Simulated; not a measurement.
CoCl tetrafluorophthalocyanine (C₃₂H₁₂ClCoF₄N₈) was relaxed with PBE-D4 (def2-SVP) in these states: neutral quintet, neutral singlet, neutral triplet. The geometries follow in no particular order.

Single mean-field runs in def2-SVP are fitted with def2-universal-jkfit.

A:

Cartesian coordinates in Å:
```
F 6.191 4.768 0.237
C 5.382 3.753 -0.111
C 5.833 2.853 -1.103
C 5.025 1.781 -1.498
C 3.777 1.640 -0.873
C 3.347 2.550 0.114
C 4.138 3.633 0.518
C 2.018 2.110 0.526
N 1.307 2.767 1.425
C 0.086 2.386 1.760
N -0.634 1.309 1.268
C -1.835 1.260 1.958
N -2.799 0.363 1.852
C -2.710 -0.660 1.019
N -1.662 -0.972 0.173
C -2.025 -2.101 -0.537
N -1.338 -2.723 -1.479
C -0.155 -2.291 -1.878
N 0.544 -1.182 -1.425
C 1.764 -1.162 -2.080
N 2.764 -0.314 -1.912
C 2.701 0.672 -1.034
N 1.660 0.975 -0.176
C 1.836 -2.270 -3.020
C 2.840 -2.672 -3.911
C 2.568 -3.818 -4.664
F 3.489 -4.258 -5.537
C 1.361 -4.548 -4.551
C 0.370 -4.133 -3.656
C 0.624 -2.982 -2.892
C -3.353 -2.542 -0.124
C -4.151 -3.614 -0.541
C -5.399 -3.729 0.082
F -6.211 -4.741 -0.270
C -5.853 -2.826 1.069
C -5.043 -1.756 1.468
C -3.785 -1.629 0.860
C -1.909 2.372 2.895
C -2.904 2.762 3.801
C -2.623 3.895 4.569
F -3.535 4.323 5.457
C -1.414 4.622 4.459
C -0.431 4.217 3.551
C -0.695 3.081 2.769
H 6.825 3.022 -1.546
H 5.351 1.068 -2.269
H 3.810 4.348 1.284
H 3.789 -2.128 -4.014
H 1.231 -5.440 -5.181
H -0.574 -4.684 -3.545
H -3.824 -4.329 -1.308
H -6.848 -2.990 1.507
H -5.372 -1.038 2.232
H -3.849 2.213 3.909
H -1.275 5.501 5.105
H 0.520 4.760 3.450
Co 0.062 -0.087 0.108
Cl 0.991 -1.383 1.713
```

B:

```xyz
58

F    -7.0858   -0.8771    3.2406
C    -5.7670   -0.6522    3.1112
C    -5.0326   -0.3218    4.2729
C    -3.6569   -0.0792    4.1876
C    -3.0509   -0.1780    2.9257
C    -3.8060   -0.5110    1.7759
C    -5.1834   -0.7551    1.8435
C    -2.8664   -0.5239    0.6556
N    -3.2372   -0.7818   -0.5925
C    -2.3957   -0.7606   -1.6189
N    -1.0392   -0.4996   -1.5899
C    -0.5569   -0.5582   -2.8806
N     0.6871   -0.3490   -3.2936
C     1.6788   -0.0219   -2.4740
N     1.6193    0.1384   -1.1029
C     2.8710    0.5021   -0.6524
N     3.2390    0.7732    0.5938
C     2.3995    0.7428    1.6216
N     1.0558    0.4219    1.6015
C     0.5610    0.5387    2.8835
N    -0.6854    0.3408    3.2948
C    -1.6746    0.0023    2.4769
N    -1.6026   -0.2167    1.1146
C     1.6375    0.9500    3.7836
C     1.6595    1.2010    5.1612
C     2.8933    1.5839    5.6992
F     2.9784    1.8370    7.0164
C     4.0652    1.7180    4.9202
C     4.0257    1.4648    3.5444
C     2.7983    1.0785    2.9840
C     3.7923    0.5752   -1.7854
C     5.1542    0.8923   -1.8639
C     5.7226    0.8610   -3.1423
F     7.0268    1.1542   -3.2819
C     4.9878    0.5324   -4.3042
C     3.6270    0.2195   -4.2086
C     3.0368    0.2440   -2.9355
C    -1.6525   -0.8795   -3.7941
C    -1.6909   -1.0537   -5.1831
C    -2.9407   -1.3614   -5.7324
F    -3.0411   -1.5420   -7.0604
C    -4.1129   -1.4940   -4.9536
C    -4.0575   -1.3152   -3.5667
C    -2.8136   -1.0068   -2.9947
H    -5.5710   -0.2628    5.2300
H    -3.0630    0.1803    5.0757
H    -5.7788   -1.0146    0.9576
H     0.7648    1.1040    5.7909
H     4.9936    2.0232    5.4246
H     4.9225    1.5626    2.9160
H     5.7499    1.1504   -0.9779
H     5.5138    0.5313   -5.2700
H     3.0328   -0.0385   -5.0968
H    -0.7960   -0.9576   -5.8128
H    -5.0542   -1.7383   -5.4670
H    -4.9546   -1.4118   -2.9385
Co    0.1138   -0.5347    0.0797
Cl    0.5591   -2.6271    0.3915
```

C:

```xyz
58

F     2.955   -3.690    6.216
C     2.865   -2.908    5.127
C     4.035   -2.250    4.683
C     3.991   -1.423    3.555
C     2.759   -1.284    2.898
C     1.605   -1.951    3.357
C     1.629   -2.780    4.486
C     0.527   -1.577    2.450
N    -0.701   -2.042    2.591
C    -1.672   -1.695    1.767
N    -1.593   -0.837    0.678
C    -2.848   -0.806    0.095
N    -3.223   -0.140   -0.982
C    -2.378    0.611   -1.663
N    -1.034    0.832   -1.391
C    -0.550    1.656   -2.392
N     0.683    2.104   -2.545
C     1.648    1.781   -1.704
N     1.554    0.973   -0.579
C     2.824    0.892   -0.032
N     3.204    0.208    1.031
C     2.354   -0.526    1.725
N     0.996   -0.698    1.489
C     3.755    1.706   -0.803
C     5.121    1.968   -0.639
C     5.700    2.818   -1.587
F     7.009    3.108   -1.487
C     4.973    3.391   -2.655
C     3.608    3.120   -2.801
C     3.009    2.268   -1.859
C    -1.622    2.010   -3.314
C    -1.642    2.826   -4.452
C    -2.875    2.942   -5.102
F    -2.961    3.709   -6.202
C    -4.046    2.288   -4.656
C    -4.006    1.479   -3.514
C    -2.777    1.349   -2.850
C    -3.774   -1.636    0.854
C    -5.139   -1.904    0.686
C    -5.716   -2.763    1.627
F    -7.022   -3.062    1.521
C    -4.988   -3.338    2.694
C    -3.626   -3.056    2.847
C    -3.029   -2.197    1.911
H     4.966   -2.407    5.246
H     4.885   -0.900    3.189
H     0.735   -3.304    4.851
H     5.710    1.536    0.181
H     5.508    4.047   -3.356
H     3.019    3.552   -3.622
H    -0.747    3.345   -4.821
H    -4.974    2.433   -5.227
H    -4.902    0.959   -3.146
H    -5.728   -1.472   -0.134
H    -5.520   -4.004    3.388
H    -3.036   -3.489    3.667
Co    0.008   -0.030   -0.022
Cl    0.492   -1.739   -1.271
```

**Question.** Judge from the bond lengths which geometry belongs to which state (an estimate).

**Answer.** A is the neutral triplet (N11–Co57 1.944 Å, N23–Co57 1.939 Å, N19–Co57 1.944 Å); B is the neutral quintet (N11–Co57 2.029 Å, N23–Co57 2.029 Å, N19–Co57 2.029 Å); C is the neutral singlet (N11–Co57 1.925 Å, N23–Co57 1.925 Å, N19–Co57 1.925 Å).

At PBE-D4/def2-SVP the gap within one spin of the charge 0 triplet nearly closes, so an electron or hole may be smeared out by delocalisation error. At PBE-D4/def2-SVP the gap within one spin of the charge 0 quintet nearly closes, so an electron or hole may be smeared out by delocalisation error. The restricted singlet is unstable towards broken spin symmetry in Hartree–Fock (as tested in another run); at PBE-D4/def2-SVP this wasn't settled. At PBE0-D4/def2-SVP a singlet lies 0.08 eV below the neutral triplet. At PBE0-D4/def2-SVP a singlet lies 0.30 eV below the neutral quintet.

Run times: 3 timed runs behind this (PBE-D4/def2-SVP relaxation; inputs of 58 atoms) took 2.2 to 2.7 min of wall time each, on one NVIDIA H100 GPU, with 4 threads of AMD EPYC 7R13. Launch command: `dft run in.yaml --threads 4 --pin off --events-out ev --progress --plain --max-ram 66560MiB --backend cuda --devices 0, --max-vram 37GiB`. The hosts and some GPUs were shared, so the times are rough. The program was a development build.
